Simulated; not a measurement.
Seven cases of atomisation energy with Al to Br (electronic energies, kcal/mol); geometries: B3LYP-D3(BJ)/def2-TZVP. The cases were drawn at random from those of this class that have a high level and all functionals, leaving out states under which another spin lies or may lie. Left out are anions, K, Ca, elements past Kr, ionisation of Li, Na and Mg, pi-pi* triplets of linear molecules and other triplets made from a closed-shell parent. Runs that doubt their state, and full CI more than 15 mEh from coupled cluster, are set aside; a case stays where another high level and all functionals remain. AFQMC serves as high level only in triple zeta or larger, with a steady walk, a bar under 0.8 kcal/mol and agreement with other high levels or trials where they ran; where none ran, an unstable determinant or (outside 3d species) a high T1 diagnostic also bars it, so strongly correlated cases are thinned. No case was kept or dropped by the size of a functional's miss. High levels with a bar over 0.5 kcal/mol are left out too, and the seventh case lies inside the range of the six. Affinities count positive where energy is released, gaps as the second state minus the first. PBE is by the program in def2-TZVPD. High levels: P = CCSD(T)/CBS(cc-pV(T+d)Z,cc-pV(Q+d)Z) + [CCSDT(Q) - CCSD(T)]/cc-pV(D+d)Z + core + X2C; Q = CCSD(T)/CBS(def2-TZVPP,def2-QZVPP) + [CCSDT(Q) - CCSD(T)]/def2-QZVPP + [CCSDTQ - CCSDT(Q)]/def2-SVP; R = CCSD(T)/CBS(def2-TZVPP,def2-QZVPP) + [CCSDT(Q) - CCSD(T)]/def2-QZVPP + [FCI - CCSDT(Q)]/def2-SVP; S = CCSD(T)/CBS(def2-TZVPP,def2-QZVPP) + [CCSDT(Q) - CCSD(T)]/def2-TZVPP; T = CCSD(T)/CBS(def2-TZVPP,def2-QZVPP) + [CCSDT(Q) - CCSD(T)]/def2-TZVPP + [CCSDTQ - CCSDT(Q)]/def2-SVP. Radicals and triplets start from unrestricted determinants; spin-orbit coupling is neglected. Cores are frozen in correlated methods (noble-gas shells, and filled d and f shells in the p block). Rows without X2C or -DK are non-relativistic. CBS(X,Y): correlation extrapolated as X^-3, Hartree-Fock from the larger set. A bracket is a step between two methods taken in the basis named. Functionals run without relativity, which enters their misses. 'core' is core correlation in cc-pwCVTZ (1s frozen past Ne), 'X2C' scalar relativity in cc-pVTZ-DK, both at CCSD(T). Full CI freezes restricted core orbitals, also for open shells; the composite that ends in it estimates full CI at the basis-set limit. For partners of very few electrons the exact lower level stands in for a higher one. Spin-orbit terms, left out, reach several kcal/mol for Br and I, and more for heavier atoms. The restricted determinant of Br2Si (Br[Si]Br, singlet) is unstable towards broken spin symmetry in at least one set run. The spin of CH3Mg ([CH3][Mg], doublet) was assumed, and the state is the lowest solution found for it. The spin of H2AlO2 ([OH][Al][OH], doublet) was assumed, and the state is the lowest solution found for it. The spin of CH3AlF ([CH3][Al][F], doublet) was assumed, and the state is the lowest solution found for it.

```tsv
case	PBE	level	high level
GaCl (SMILES [Cl][Ga])	114.7	Q	113.1
CH3Mg (SMILES [CH3][Mg], doublet)	338.8	T	334.3
LiCl (SMILES [Li][Cl])	109.3	R	113.7
AlO2H2 (SMILES [OH][Al][OH], doublet)	430.4	P	429.4
C2H2Cl2 (SMILES Cl/C=C\Cl)	541.2	P	522.7
SiBr2 (SMILES Br[Si]Br)	185.5	S	179.9
CH3AlF (SMILES [Al]([F])[CH3], doublet)	508.8	P	withheld
```

Fit a straight line from PBE to the high level over the first six rows by least squares, predict the seventh, and compare with the calculation.

Means: PBE 286.65, high level 282.18. Sxx = 159431, Sxy = 154404, slope 0.9685, intercept +4.56 kcal/mol; residual standard deviation 5.9 kcal/mol. Seventh row: 0.9685·(508.8) +4.56 = 497.3 kcal/mol. The calculation gave 505.6 kcal/mol: the line differs from it by -8.3, PBE itself by +3.2.
